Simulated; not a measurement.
Reactions of `N[SiH2]N[SiH](N)F`.

Computed with an electronic-structure code on PBE0-D4/def2-TZVP structures; ΔE is electronic, products minus reactants. CCSD(T)/CBS is the MP2 limit (def2-TZVPP, def2-QZVPP) plus CCSD(T) − MP2 in def2-TZVPP, frozen cores. This one scheme is used for every species. DFT in def2-TZVPP. def2 core potentials past Kr. For Br, Ge, W outer-core shells are correlated without core-valence functions, which leaves a few kJ/mol of doubt a bond. Scalar relativity is left out up to krypton. Each species was taken in one conformer, which may not be the lowest.

| reaction | CCSD(T)/CBS(def2) (eV) |
| --- | --- |
| `N[SiH2]N[SiH](N)F` + `[NH2][GeH2][OH]` → `[NH2][GeH2][O][SiH](N)F` + `N[SiH2]N` | -0.63 |
| `N[SiH2]N[SiH](N)F` + `N[SiH](S)Cl` → `N[Si@H](F)S[Si@@H](N)Cl` + `N[SiH2]N` | 0.17 |
| `N[SiH2]N[SiH](N)F` + `N[SiH](Cl)[GeH3]` → `N[SiH2][GeH3]` + `N[Si@H](F)N[Si@@H](N)Cl` | 0.00 |
| `N[SiH2]N[SiH](N)F` + `C=C(C)O` → `N[Si@H](O)N[Si@@H](N)F` + propene | ? |
| `N[SiH2]N[SiH](N)F` + `[SH][GeH3]` → `N[SiH2][S][GeH3]` + `N[SiH](N)F` | -0.02 |
| `N[SiH2]N[SiH](N)F` + H–F → `N[SiH](F)F` + `N[SiH2]N` | -0.73 |
| `N[SiH2]N[SiH](N)F` + `[O]=[W](=[O])([Cl])[Cl]` → `N[SiH2]N[SiH](N)Cl` + `[O]=[W](=[O])([F])[Cl]` | 0.55 |
| `N[SiH2]N[SiH](N)F` + `C[Si](O)(Cl)Br` → `N[SiH2]N[SiH](N)O` + `C[Si](F)(Cl)Br` | ? |
| `N[SiH2]N[SiH](N)F` + `OCO` → `N[SiH2]OCO` + `N[SiH](N)F` | ? |

(1) Fill in the missing values. (Estimate.)

Largest T1 diagnostic: 0.022, for `[O]=[W](=[O])([F])[Cl]`.

Answers

(1) The calculation gave: `N[SiH2]N[SiH](N)F` + `C=C(C)O` → `N[Si@H](O)N[Si@@H](N)F` + propene: -1.78 eV; `N[SiH2]N[SiH](N)F` + `C[Si](O)(Cl)Br` → `N[SiH2]N[SiH](N)O` + `C[Si](F)(Cl)Br`: +0.08 eV; `N[SiH2]N[SiH](N)F` + `OCO` → `N[SiH2]OCO` + `N[SiH](N)F`: -0.31 eV.

Wall times of runs on species here (2 to 15 atoms): PBE0-D4/def2-TZVPP single point (25 runs), 0.15 to 12 s each on 2 to 4 threads, plus one NVIDIA H100 GPU for 7 of the runs; PBE0-D4/def2-TZVP vibrational analysis (15 runs), 1.2 s to 6.4 min each on 2 to 4 threads. They ran on various AMD EPYC and Arm Neoverse processors (where recorded). Some hosts and some GPUs were shared, so the times are rough. The program was a development build.
